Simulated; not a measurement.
Ta, configuration [Xe] 4f14 5d3 6s2 (the NIST ground configuration). Calculated with a radial shooting solver on a logarithmic mesh with Libxc functionals: non-relativistic Kohn-Sham, PBE, spin-unpolarised, spherical densities, point nucleus; relativity is left out, which matters for an element this heavy.

Normalised radial functions P(r) = r R(r), r in bohr:

r,6s
0.001114,0.0116
0.001307,0.0134
0.001533,0.0155
0.0018,0.0178
0.002112,0.0204
0.002498,0.0234
0.002932,0.0266
0.00344,0.0300
0.004037,0.0336
0.004738,0.0372
0.00556,0.0408
0.006524,0.0441
0.007656,0.0469
0.008985,0.0488
0.01054,0.0493
0.01237,0.0479
0.01452,0.0441
0.01704,0.0372
0.02,0.0268
0.02347,0.0127
0.02754,-0.0048
0.03257,-0.0260
0.03823,-0.0468
0.04486,-0.0653
0.05264,-0.0776
0.06178,-0.0797
0.0725,-0.0676
0.08508,-0.0399
0.09984,0.0015
0.1172,0.0495
0.1375,0.0922
0.1613,0.1147
0.1893,0.1044
0.2222,0.0566
0.2607,-0.0197
0.306,-0.1017
0.3591,-0.1583
0.4248,-0.1610
0.4985,-0.0991
0.585,0.0118
0.6865,0.1378
0.8056,0.2373
0.9453,0.2746
1.109,0.2313
1.302,0.1114
1.528,-0.0606
1.793,-0.2482
2.104,-0.4150
2.469,-0.5337
2.897,-0.5897
3.4,-0.5801
3.99,-0.5136
4.682,-0.4097
5.539,-0.2891
6.5,-0.1861
7.628,-0.1063
8.951,-0.0529
10.5,-0.0224
12.33,-0.0080
14.47,-0.0023
16.98,-0.0005

6s: eigenvalue -4.596 eV, 5 radial nodes at r = 0.0264, 0.0993, 0.251, 0.576, 1.45 bohr, <r> = 3.64 bohr, 90 % of the charge inside 5.40 bohr.

The calculation behind this took 0.22 s on one thread (processor not recorded).
